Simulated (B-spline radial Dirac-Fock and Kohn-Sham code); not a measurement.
Method: multi-electron Dirac-Fock with separately optimised hole states, Breit and Lamb-shift corrections added in first order. Computed with a radial B-spline solver. Free atoms and ions in their tabulated ground configurations, energies from the vacuum level.

**Question.** Order these levels by binding energy, lowest first.
A. V²⁺ 2p1/2
B. Sb⁴⁺ 3d5/2
C. Pd⁶⁺ 3d3/2
D. Os⁺ 4d3/2
E. Po⁵⁺ 4d5/2
F. Cd 3p3/2

**Answer.** D (314.4 eV), C (453.8 eV), E (539.2 eV), A (551.5 eV), B (582.3 eV), F (627.0 eV).
